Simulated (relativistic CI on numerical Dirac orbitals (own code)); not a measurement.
# Level scheme of Pa³⁶⁺

Method of calculation: Dirac-Coulomb-Breit CI, KLI orbitals optimised for each configuration, model QED, unscaled Slater integrals (own radial code, finite nucleus).

Configuration list (outside the closed core [Ar] 3d10): 4s2.4p6.4d10.4f9, 4s2.4p6.4d9.4f10, 4s2.4p6.4d10.4f7.5s2, 4s2.4p5.4d10.4f10, 4s.4p6.4d10.4f10, 4p6.4d10.4f11, 4p6.4d10.4f10.5s. Levels of other configurations are missing.

```csv
No.,Configuration,Term,J,E (cm⁻¹),%,Landé g,Lifetime (s),jj configuration (%)
41,4s2.4p6.4d10.4f9,4G°,9/2,207512,30,1.044,6.20e-05,4f5/2^5 4f7/2^4 (60)
42,4s2.4p6.4d10.4f9,2I°,13/2,210205,31,1.045,1.52e-04,4f5/2^5 4f7/2^4 (61)
43,4s2.4p6.4d10.4f9,2G°,7/2,210371,21,1.074,9.27e-05,4f5/2^5 4f7/2^4 (43)
44,4s2.4p6.4d10.4f9,6P°,5/2,213059,29,1.102,3.71e-05,4f5/2^4 4f7/2^5 (66)
45,4s2.4p6.4d10.4f9,4P°,1/2,214554,67,1.637,4.22e-05,4f5/2^4 4f7/2^5 (86)
46,4s2.4p6.4d10.4f9,4K°,15/2,216052,45,1.064,7.81e-05,4f5/2^4 4f7/2^5 (60)
47,4s2.4p6.4d10.4f9,6P°,7/2,216206,26,1.272,9.25e-05,4f5/2^4 4f7/2^5 (62)
48,4s2.4p6.4d10.4f9,2H°,9/2,220411,28,0.979,2.03e-04,4f5/2^5 4f7/2^4 (66)
49,4s2.4p6.4d10.4f9,4I°,13/2,225832,33,1.012,5.44e-05,4f5/2^4 4f7/2^5 (87)
50,4s2.4p6.4d10.4f9,2O°,21/2,225965,39,1.036,7.71e-05,4f5/2^4 4f7/2^5 (92)
51,4s2.4p6.4d10.4f9,4G°,11/2,227768,28,1.123,5.25e-05,4f5/2^4 4f7/2^5 (56)
52,4s2.4p6.4d10.4f9,2M°,19/2,228270,41,1.045,7.22e-05,4f5/2^4 4f7/2^5 (97)
53,4s2.4p6.4d10.4f9,4F°,7/2,231546,25,1.177,9.11e-05,4f5/2^5 4f7/2^4 (54)
54,4s2.4p6.4d10.4f9,6P°,3/2,233143,37,1.566,5.25e-05,4f5/2^4 4f7/2^5 (73)
55,4s2.4p6.4d10.4f9,4I°,15/2,234040,40,1.081,9.89e-05,4f5/2^4 4f7/2^5 (63)
56,4s2.4p6.4d10.4f9,4P°,5/2,235351,27,1.178,3.06e-04,4f5/2^5 4f7/2^4 (58)
57,4s2.4p6.4d10.4f9,4F°,9/2,237428,34,1.072,7.23e-05,4f5/2^4 4f7/2^5 (78)
58,4s2.4p6.4d10.4f9,4F°,7/2,239235,44,0.993,5.83e-05,4f5/2^4 4f7/2^5 (84)
59,4s2.4p6.4d10.4f9,4K°,11/2,239277,35,0.973,8.58e-05,4f5/2^4 4f7/2^5 (70)
60,4s2.4p6.4d10.4f9,4G°,5/2,241154,44,0.854,5.69e-05,4f5/2^4 4f7/2^5 (84)
61,4s2.4p6.4d10.4f9,4P°,3/2,242953,21,1.276,4.98e-05,4f5/2^5 4f7/2^4 (67)
62,4s2.4p6.4d10.4f9,4G°,9/2,243363,45,1.063,5.97e-05,4f5/2^4 4f7/2^5 (76)
63,4s2.4p6.4d10.4f9,4I°,11/2,246710,30,1.002,7.89e-05,4f5/2^4 4f7/2^5 (63)
64,4s2.4p6.4d10.4f9,4F°,5/2,247257,29,1.089,5.47e-05,4f5/2^5 4f7/2^4 (58)
65,4s2.4p6.4d10.4f9,2L°,17/2,247814,53,1.032,1.44e-04,4f5/2^4 4f7/2^5 (85)
66,4s2.4p6.4d10.4f9,4K°,15/2,248474,37,1.020,8.90e-05,4f5/2^4 4f7/2^5 (71)
67,4s2.4p6.4d10.4f9,2O°,23/2,251433,100,1.038,6.56e-04,4f5/2^4 4f7/2^5 (100)
68,4s2.4p6.4d10.4f9,2H°,11/2,253584,37,1.102,5.96e-05,4f5/2^4 4f7/2^5 (60)
69,4s2.4p6.4d10.4f9,4H°,13/2,257325,39,1.113,1.13e-04,4f5/2^4 4f7/2^5 (48)
70,4s2.4p6.4d10.4f9,2D°,3/2,258327,28,1.125,1.42e-04,4f5/2^5 4f7/2^4 (64)
71,4s2.4p6.4d10.4f9,4I°,11/2,264366,37,1.006,4.41e-05,4f5/2^4 4f7/2^5 (86)
72,4s2.4p6.4d10.4f9,2L°,15/2,265065,22,1.036,6.84e-05,4f5/2^4 4f7/2^5 (76)
73,4s2.4p6.4d10.4f9,4H°,9/2,267306,32,0.997,4.78e-05,4f5/2^4 4f7/2^5 (76)
74,4s2.4p6.4d10.4f9,2P°,1/2,270033,49,0.503,2.01e-04,4f5/2^5 4f7/2^4 (65)
75,4s2.4p6.4d10.4f9,2G°,7/2,270593,36,0.901,1.06e-04,4f5/2^4 4f7/2^5 (55)
76,4s2.4p6.4d10.4f9,4G°,9/2,272330,41,1.126,1.75e-05,4f5/2^3 4f7/2^6 (70)
77,4s2.4p6.4d10.4f9,2F°,5/2,272640,33,0.986,4.18e-05,4f5/2^4 4f7/2^5 (81)
78,4s2.4p6.4d10.4f9,2F°,7/2,275423,50,1.100,5.42e-05,4f5/2^4 4f7/2^5 (76)
79,4s2.4p6.4d10.4f9,4K°,17/2,276085,53,1.107,1.26e-04,4f5/2^4 4f7/2^5 (73)
80,4s2.4p6.4d10.4f9,2K°,13/2,276324,36,1.010,9.73e-05,4f5/2^4 4f7/2^5 (73)
81,4s2.4p6.4d10.4f9,4G°,7/2,277710,30,1.143,2.68e-05,4f5/2^3 4f7/2^6 (52)
82,4s2.4p6.4d10.4f9,2I°,13/2,278858,36,1.077,9.95e-05,4f5/2^4 4f7/2^5 (46)
83,4s2.4p6.4d10.4f9,2P°,3/2,279142,40,1.015,4.48e-05,4f5/2^4 4f7/2^5 (88)
84,4s2.4p6.4d10.4f9,4H°,9/2,281013,38,0.991,4.95e-05,4f5/2^4 4f7/2^5 (56)
85,4s2.4p6.4d10.4f9,2H°,11/2,287400,32,1.028,9.46e-05,4f5/2^4 4f7/2^5 (67)
86,4s2.4p6.4d10.4f9,6F°,1/2,289694,30,0.421,2.71e-05,4f5/2^3 4f7/2^6 (59)
87,4s2.4p6.4d10.4f9,2N°,19/2,290801,46,1.007,1.58e-04,4f5/2^4 4f7/2^5 (66)
88,4s2.4p6.4d10.4f9,4K°,13/2,291016,39,0.990,8.07e-05,4f5/2^4 4f7/2^5 (76)
89,4s2.4p6.4d10.4f9,4F°,5/2,293418,37,1.132,2.09e-05,4f5/2^3 4f7/2^6 (80)
90,4s2.4p6.4d10.4f9,2H°,9/2,293640,27,1.069,4.63e-05,4f5/2^4 4f7/2^5 (51)
91,4s2.4p6.4d10.4f9,4D°,7/2,298418,35,1.162,2.75e-05,4f5/2^4 4f7/2^5 (57)
92,4s2.4p6.4d10.4f9,2M°,17/2,298679,43,1.003,5.80e-05,4f5/2^4 4f7/2^5 (49)
93,4s2.4p6.4d10.4f9,4G°,5/2,299086,37,0.986,5.81e-05,4f5/2^4 4f7/2^5 (62)
94,4s2.4p6.4d10.4f9,4H°,13/2,300680,37,1.071,6.46e-05,4f5/2^4 4f7/2^5 (76)
95,4s2.4p6.4d10.4f9,4D°,3/2,301452,34,1.058,2.23e-05,4f5/2^3 4f7/2^6 (66)
96,4s2.4p6.4d10.4f9,4H°,7/2,302536,37,0.937,8.08e-05,4f5/2^4 4f7/2^5 (53)
97,4s2.4p6.4d10.4f9,2H°,11/2,303268,40,1.001,1.00e-04,4f5/2^4 4f7/2^5 (78)
98,4s2.4p6.4d10.4f9,6P°,5/2,304194,25,1.098,1.90e-05,4f5/2^3 4f7/2^6 (63)
99,4s2.4p6.4d10.4f9,4I°,15/2,304278,25,1.014,2.43e-05,4f5/2^3 4f7/2^6 (77)
100,4s2.4p6.4d10.4f9,2H°,9/2,311548,40,1.009,7.41e-05,4f5/2^4 4f7/2^5 (51)
101,4s2.4p6.4d10.4f9,2F°,5/2,317425,39,1.058,8.38e-05,4f5/2^4 4f7/2^5 (71)
102,4s2.4p6.4d10.4f9,4P°,1/2,318137,62,1.705,4.08e-05,4f5/2^4 4f7/2^5 (94)
103,4s2.4p6.4d10.4f9,2G°,7/2,319234,36,1.039,4.07e-05,4f5/2^4 4f7/2^5 (56)
104,4s2.4p6.4d10.4f9,2L°,17/2,319783,31,1.034,3.39e-05,4f5/2^3 4f7/2^6 (68)
105,4s2.4p6.4d10.4f9,4G°,11/2,320486,22,1.073,2.22e-05,4f5/2^3 4f7/2^6 (72)
106,4s2.4p6.4d10.4f9,4H°,9/2,322211,42,0.975,4.11e-05,4f5/2^4 4f7/2^5 (62)
107,4s2.4p6.4d10.4f9,2K°,15/2,322825,52,1.051,8.84e-05,4f5/2^4 4f7/2^5 (56)
108,4s2.4p6.4d10.4f9,4P°,3/2,324400,33,1.511,3.19e-05,4f5/2^3 4f7/2^6 (87)
109,4s2.4p6.4d10.4f9,2G°,7/2,327001,30,0.964,3.35e-05,4f5/2^3 4f7/2^6 (66)
110,4s2.4p6.4d10.4f9,4K°,13/2,328396,40,1.016,3.00e-05,4f5/2^3 4f7/2^6 (73)
```

Energies count from the lowest computed level; ° marks odd parity; lifetimes are radiative, by E1, M1, E2, M2, E3 decay to levels of this space only. Filled j subshells are mostly left out of the jj labels.

The mean weight of the leading LS term, summed over parents, in these 70 levels is 37 %, and that of the leading jj configuration (from the same eigenvectors) 69 %, so jj coupling describes them better and the LS labels are nominal.

At this charge energies of transitions that change n are usually good to better than 1 %, and those within a shell (Δn = 0) to a few per cent. Terms inside the open d or f shell come out 10 to 20 % too wide with unscaled integrals.

LS names give the leading component of a level, which can be under half, so a name can repeat, a term be missing and a line seem to break the LS rules.

The calculation behind this took 0.91 s of wall time on one thread (processor not recorded).
